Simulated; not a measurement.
Geometry (Å), basis aug-cc-pVDZ:
```xyz
17

C      2.95174     0.07417    -0.26876
C      1.70844    -0.35512     0.50495
C      0.42238     0.25344    -0.04716
C     -0.83436    -0.17528     0.73807
C     -2.11189     0.36570     0.20598
O     -2.57499    -0.07672    -1.00861
H      2.88262    -0.22134    -1.31842
H      3.85580    -0.37624     0.14520
H      3.07674     1.15916    -0.23991
H      1.81622    -0.07411     1.55778
H      1.62575    -1.44706     0.49002
H      0.30400    -0.02886    -1.09812
H      0.49455     1.34538    -0.03193
H     -0.72977     0.13810     1.78065
H     -0.87764    -1.27397     0.75514
H     -2.41809     1.38548     0.39884
H     -2.24801    -0.97030    -1.16886
```

Output of a run of the program:

```
Functional definition: HF
integrals: 2.72 GiB planned
2332 factors; integrals over basis functions are off by at most 8.7e-4 eV
1.15 GiB of device memory are held for the factors and their scratch space
mean field: 1.55 GiB planned
mean field evaluation 1: about -7357.1255 eV, gradient 3.3e1 eV
mean field evaluation 2: about -7357.1259 eV, gradient 3.3e1 eV
mean field evaluation 4: about -7363.1909 eV, gradient 3.9e0 eV
mean field evaluation 8: about -7363.3247 eV, gradient 2.5e-1 eV
mean field evaluation 16: about -7363.3070 eV, gradient 1.2e0 eV
mean field evaluation 32: about -7359.2505 eV, gradient 1.7e0 eV
mean field -7363.32600984 eV, -270.5972398199 hartree, gradient 2.3e-6 eV, S^2 0.761937; 0 other end points of the search recorded, 0 dependent functions left out
6 core orbitals not correlated
reference -7363.32600984 eV, -270.5972398199 hartree; 19, 18 occupied and 212, 213 virtual orbitals, 2332 factors
densities: 26.07 GiB planned
second order -25.07253974 eV of doubles, -0.00000000 eV of singles
coupled cluster: 18.01 GiB planned
cycle   1  -26.25462223 eV  change    -1.2e0 eV  update   1.1e-1
cycle   2  -26.91385381 eV  change   -6.6e-1 eV  update   3.2e-2
cycle   3  -27.06593662 eV  change   -1.5e-1 eV  update   1.8e-2
cycle   4  -27.06768419 eV  change   -1.7e-3 eV  update   6.3e-3
cycle   5  -27.06652290 eV  change    1.2e-3 eV  update   3.2e-3
cycle   6  -27.06701302 eV  change   -4.9e-4 eV  update   1.2e-3
cycle   7  -27.06686403 eV  change    1.5e-4 eV  update   4.4e-4
cycle   8  -27.06687025 eV  change   -6.2e-6 eV  update   1.8e-4
cycle   9  -27.06689694 eV  change   -2.7e-5 eV  update   7.8e-5
cycle  10  -27.06685959 eV  change    3.7e-5 eV  update   3.3e-5
cycle  11  -27.06686703 eV  change   -7.4e-6 eV  update   1.4e-5
cycle  12  -27.06688056 eV  change   -1.4e-5 eV  update   5.9e-6
cycle  13  -27.06688490 eV  change   -4.3e-6 eV  update   2.8e-6
perturbative correction -0.88641523 eV, -0.0325751589 hartree
the calculation of the forces begins
1.15 GiB of device memory are held for the factors and their scratch space
Total energy: -7391.27930997 eV, -271.6245046523 hartree
Atom 0 at     2.951740     0.074170    -0.268758 Å, force    -0.065347    -0.006285     0.016142 eV/Å
Atom 1 at     1.708436    -0.355121     0.504946 Å, force    -0.028192     0.018297    -0.019647 eV/Å
Atom 2 at     0.422378     0.253443    -0.047161 Å, force    -0.060396    -0.043960     0.064324 eV/Å
Atom 3 at    -0.834364    -0.175282     0.738069 Å, force     0.293113    -0.060192    -0.013192 eV/Å
Atom 4 at    -2.111894     0.365704     0.205982 Å, force    -0.160447    -0.058285     0.328394 eV/Å
Atom 5 at    -2.574993    -0.076715    -1.008606 Å, force    -0.316731    -0.019091    -0.645613 eV/Å
Atom 6 at     2.882624    -0.221345    -1.318423 Å, force    -0.042921    -0.142019    -0.461536 eV/Å
Atom 7 at     3.855798    -0.376238     0.145199 Å, force     0.390623    -0.202313     0.189362 eV/Å
Atom 8 at     3.076737     1.159161    -0.239908 Å, force     0.043933     0.483540     0.025305 eV/Å
Atom 9 at     1.816216    -0.074108     1.557781 Å, force     0.043785     0.136520     0.455886 eV/Å
Atom 10 at     1.625752    -1.447056     0.490018 Å, force    -0.041584    -0.474135    -0.022305 eV/Å
Atom 11 at     0.303999    -0.028864    -1.098120 Å, force    -0.053213    -0.140020    -0.473439 eV/Å
Atom 12 at     0.494552     1.345377    -0.031929 Å, force     0.033535     0.496821     0.019865 eV/Å
Atom 13 at    -0.729768     0.138100     1.780649 Å, force     0.038400     0.154799     0.454679 eV/Å
Atom 14 at    -0.877635    -1.273968     0.755135 Å, force    -0.025883    -0.453054    -0.005427 eV/Å
Atom 15 at    -2.418091     1.385479     0.398836 Å, force    -0.128870     0.477651     0.074710 eV/Å
Atom 16 at    -2.248012    -0.970299    -1.168855 Å, force     0.080195    -0.168274     0.012492 eV/Å
Dipole moment:     0.299123    -0.179351     0.078533 e Å
```

Task: Write an input that produces this run.

Result: This is not unique; one that fits is 
Input:
```yaml
crystal:
  periodic: [false, false, false]
  atoms:
    - {symbol: C, position_ang: [2.95174022, 0.07416999, -0.26875789]}
    - {symbol: C, position_ang: [1.70843588, -0.35512084, 0.50494598]}
    - {symbol: C, position_ang: [0.42237823, 0.25344306, -0.04716085]}
    - {symbol: C, position_ang: [-0.83436432, -0.17528209, 0.73806860]}
    - {symbol: C, position_ang: [-2.11189401, 0.36570354, 0.20598170]}
    - {symbol: O, position_ang: [-2.57499346, -0.07671520, -1.00860608]}
    - {symbol: H, position_ang: [2.88262400, -0.22134468, -1.31842266]}
    - {symbol: H, position_ang: [3.85579767, -0.37623794, 0.14519872]}
    - {symbol: H, position_ang: [3.07673675, 1.15916090, -0.23990767]}
    - {symbol: H, position_ang: [1.81621641, -0.07410780, 1.55778132]}
    - {symbol: H, position_ang: [1.62575247, -1.44705639, 0.49001765]}
    - {symbol: H, position_ang: [0.30399950, -0.02886424, -1.09811990]}
    - {symbol: H, position_ang: [0.49455152, 1.34537663, -0.03192880]}
    - {symbol: H, position_ang: [-0.72976786, 0.13810008, 1.78064872]}
    - {symbol: H, position_ang: [-0.87763531, -1.27396759, 0.75513544]}
    - {symbol: H, position_ang: [-2.41809133, 1.38547922, 0.39883567]}
    - {symbol: H, position_ang: [-2.24801234, -0.97029870, -1.16885518]}
basis:
  gaussian:
    orbitals: aug-cc-pVDZ
magnetization: {spin_polarized: true, initial_magnetization: 1}
correlation: {method: ccsd_t, electrons: outside_noble_gas}
output: {forces: true}
```
